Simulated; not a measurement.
Results of a calculation; reference values are marked as such.
Species: Zn I. Configuration: [Ar] 3d10 4s2. Level of theory: Dirac Kohn-Sham, BLYP, spin-unpolarised, spherical densities, point nucleus (a radial shooting solver on a logarithmic mesh with Libxc functionals).

Spin-orbit splittings of the eigenvalues, e(l+1/2) - e(l-1/2), with zeta = 2 splitting/(2l+1) and mean radii in bohr:

| shell | occ. | splitting (eV) | zeta (eV) | <r> j=l-1/2 | <r> j=l+1/2 |
|---|---|---|---|---|---|
| 2p | 6 | 23.89 | 15.93 | 0.1959 | 0.1993 |
| 3p | 6 | 3.075 | 2.050 | 0.7059 | 0.7168 |
| 3d | 10 | 0.3572 | 0.1429 | 0.9075 | 0.9163 |

Timing: the calculation behind this took 0.11 s (wall time) on one thread (processor not recorded).
